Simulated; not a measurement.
Shift of the 1s eigenvalue on ionisation to the NIST ground configuration of the next ion, ion minus parent (eV) across the periodic table, ions of charge +4 in their NIST ground configurations, period by period with the f blocks last; some elements are not shown. All-electron calculation, scalar-relativistic Kohn-Sham, r2SCAN, spin-polarised, spherical densities, finite nucleus; open shells are filled with parallel spins first (spin-orbit coupling, left out, can overturn this in heavy ions); meta-GGA in the generalised Kohn-Sham scheme; Fermi nuclear charge, rms radius of each element as measured or else 0.836 A^(1/3) + 0.57 fm. Program: a radial shooting solver on a logarithmic mesh with Libxc functionals.

C -94.78  N -31.10  O -35.13  F -39.29  Ne -42.14
Mg -46.97  Al -49.50  Si -51.83  P -20.16  S -21.60  Cl -21.82  Ar -23.10
K -24.34  Ca -25.32  Sc -26.61  Ti -27.85  V -24.12  Cr -24.82  Mn -25.51  Fe -26.20  Co -26.88  Ni -26.63  Cu -27.33  Zn -28.03  Ga -28.71  Ge -29.38  As -17.42  Se -18.24  Br -17.51  Kr -18.27
Rb -19.00  Sr -19.51  Zr -21.00  Nb -17.33  Mo -17.88  Tc -18.45  Ru -19.02  Rh -19.58  Pd -19.70  Ag -20.27  Cd -20.84  In -21.40  Sn -21.96  Sb -14.51  Te -15.04  I -14.20  Xe -14.73
Cs -15.23  Ba -15.53  Lu -24.59  Hf -24.80  Ta -15.64  W -16.05  Re -16.45  Os -16.85  Ir -17.26  Pt -17.33  Au -17.74  Hg -18.15  Tl -18.55  Pb -18.96  Bi -13.97  Po -14.39  At -13.01  Rn -13.42
Fr -13.81  Ra -14.00  Lr -20.48  Rf -20.76  Db -13.82  Sg -14.15  Bh -14.46  Hs -14.77
La -16.05  Ce -16.55  Pr -22.77  Nd -16.86  Pm -17.04  Sm -23.32  Eu -17.42  Gd -17.61  Tb -17.81  Dy -17.98  Ho -18.17  Er -18.36  Tm -18.56  Yb -18.76
Ac -14.40  Th -14.79  Pa -17.34  U -17.61  Np -17.90  Pu -18.20  Am -18.51  Cm -18.81  Bk -19.11  Cf -19.00  Es -19.30  Fm -19.60  Md -19.89  No -20.19

Run times: 202 timed runs behind this took 0.06 to 6.1 s of wall time each (median 0.3 s), on one thread (processor not recorded).
